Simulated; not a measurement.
Calculated with an electronic-structure code (gas phase, PBE0-D4/def2-TZVP geometries, no zero-point term in ΔE). CCSD(T)/CBS is the MP2 limit (def2-TZVPP, def2-QZVPP) plus CCSD(T) − MP2 in def2-TZVPP, frozen cores. This one scheme is used for every species. Functionals use def2-TZVPP. No spin–orbit coupling; open shells (•) take unrestricted orbitals. For Ge outer-core shells are correlated without core-valence functions, which leaves a few kJ/mol of doubt a bond. Scalar relativity is left out up to krypton. One conformer a species, not always the lowest.

Reaction (homolysis of the C–Si bond): `O[SiH2][CH2][GeH3]` → `[CH2][GeH3]`• + `O[SiH2]`•

```csv
level,ΔE (kcal/mol)
r2SCAN0-D4,88.6
CCSD(T)/def2-SVP,91.4
SCS-MP2/def2-TZVPP,96.6
SCS-MP2/def2-QZVPP,98.3
```

Task: What does CCSD(T)/CBS give? (Best estimate.)

Result: the program gave: +96.8 kcal/mol. The listed levels differ from it by -8.2, -5.4, -0.2, 1.5 kcal/mol.

Task: What do rigid-rotor, harmonic-oscillator terms from PBE0-D4/def2-TZVP frequencies (298.15 K, 1 bar) make of the CCSD(T)/CBS value? (Estimate.)

Result: Computed: ΔZPE = -4.6 kcal/mol, ΔH = +93.3 kcal/mol, ΔS = 188 J/(mol·K), ΔG = +79.9 kcal/mol. Open shells count their whole term as degenerate. Modes under 50 cm⁻¹ make the entropy rough.

Largest T1 diagnostic among the species: 0.015.

At CCSD(T), def2-SVP lies −5.4 kcal/mol from the extrapolated value and def2-TZVPP −2.7 kcal/mol: correlation converges slowly with the basis, and small sets miss more of it in the bonded molecule than in its fragments. From PBE to PBE0 (25 % exact exchange), in def2-TZVPP and without D4, ΔE moves by +1.1 kcal/mol. In def2-TZVPP, CCSD(T) changes the Hartree–Fock value by +26.5 kcal/mol (the triples alone add +2.2 kcal/mol) and MP2 changes it by +30.6 kcal/mol; breaking electron pairs costs correlation energy, which Hartree–Fock lacks.

CCSD(T)/CBS has its own doubt, a few kJ/mol and more with outer-core shells, so smaller differences from it don't rank the levels.

Wall-clock times of runs on species here (5 to 12 atoms): PBE0-D4/def2-TZVPP single point (3 runs), 1.8 to 6.5 s each on 2 to 4 threads; CCSD(T)/def2-SVP single point (3 runs), 1.7 to 14 s each on 2 to 4 threads; CCSD(T)/def2-QZVPP single point, 11 s on one NVIDIA H100 GPU, with 2 threads; PBE0-D4/def2-TZVP relaxation (3 runs), 13 to 78 s each on 2 to 4 threads; PBE0-D4/def2-TZVP vibrational analysis (3 runs), 35 s to 4.9 min each on 2 to 4 threads; CCSD(T)/def2-TZVPP single point (3 runs), 15 s to 6.7 min each on 2 to 4 threads. The processor wasn't recorded. Some GPUs were shared, and the program was a development build.
